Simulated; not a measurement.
The numbers below are computed, except where a source is named.
All-electron atom: the nobelium ion No57+ in [Ar] 3d10 4p6 4d9 5s2 (not the ground configuration).

Level of theory: scalar-relativistic Kohn-Sham, PW91, spin-polarised, spherical densities, point nucleus; open shells are filled with parallel spins first (spin-orbit coupling, left out, can overturn this in heavy ions) (a radial shooting solver on a logarithmic mesh with Libxc functionals).

Energy parts (hartree):
part                       energy
total                 -34004.5705
kinetic                42888.4364
electron-nucleus      -83027.9982
Hartree                 6574.4612
exchange-correlation    -439.4700

Orbitals (lengths in bohr, moments of r in powers of bohr; r(90%) holds 90 % of the orbital's charge):
orbital  occ.  eigenvalue (hartree)  r(90%)
1s up       1             -5646.557  0.0217
1s down     1             -5646.556  0.0217
2s up       1             -1193.189  0.0763
2s down     1             -1193.130  0.0763
2p up       3             -970.4258  0.0770
2p down     3             -970.3723  0.0770
3s up       1             -393.8489   0.184
3s down     1             -393.8170   0.184
3p up       3             -333.0363   0.196
3p down     3             -333.0017   0.196
3d up       5             -290.1727   0.185
3d down     5             -290.1207   0.185
4s up       0             -177.0891   0.359
4s down     0             -176.9530   0.360
4p up       3             -155.3249   0.388
4p down     3             -155.1930   0.388
4d up       5             -138.3783   0.394
4d down     4             -138.2458   0.394
4f up       0             -124.1709   0.366
4f down     0             -124.0603   0.366
5s up       1             -99.06702   0.611
5s down     1             -99.01451   0.612
5p up       0             -89.47433   0.656
5p down     0             -89.42841   0.656
5d up       0             -81.60073   0.680
5d down     0             -81.55732   0.680

The highest occupied level is 5s down at -2694.3 eV. The configuration is held as typed, so some empty levels lie below it. Summed over all electrons, <r^2> = 2.035 bohr^2, which gives a Langevin (diamagnetic) susceptibility term of -1.61 x 10^-6 cm^3/mol. The density falls to 0.001 e/bohr^3 at r = 0.96 bohr.

Timing: the calculation behind this took 0.23 s (wall time) on one thread (processor not recorded).
